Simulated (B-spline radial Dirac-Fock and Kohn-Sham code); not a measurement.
## EELS cross sections of the Cm N2 (4p1/2) edge

System: neutral curium in the configuration [Rn] 5f7 6d1 7s2. The computed values come from a B-spline atomic structure program: the first Born approximation with generalised oscillator strengths from a Dirac-Hartree-Slater potential (longitudinal and transverse terms; continuum final states only, so no white lines or fine structure). The edge is taken at 1498.0 eV (tabulated value).

Generalised oscillator strength df/dE of the whole subshell in 10⁻³ per eV, against momentum transfer:

```csv
q (1/a₀),3 eV above,30 eV above,100 eV above,150 eV above
0.0400,0.172,0.173,0.171,0.170
0.0695,0.172,0.173,0.171,0.170
0.121,0.172,0.173,0.171,0.170
0.210,0.172,0.173,0.171,0.170
0.365,0.172,0.174,0.172,0.171
0.634,0.172,0.176,0.174,0.173
1.10,0.172,0.181,0.180,0.179
1.91,0.176,0.194,0.199,0.200
3.33,0.199,0.224,0.255,0.269
5.78,0.288,0.281,0.372,0.430
10.0,0.240,0.278,0.353,0.414
17.5,0.0304,0.0482,0.0573,0.0646
30.3,0.000651,0.00137,0.00152,0.00158
```

As q goes to zero the values tend to the optical oscillator strength. At 150 eV above the edge the largest value on this grid is at q = 5.78 per a₀; a free electron at rest would take up the loss of 1648 eV at q = 11.0 per a₀, where the Bethe ridge forms once the loss is well above the edge energy.
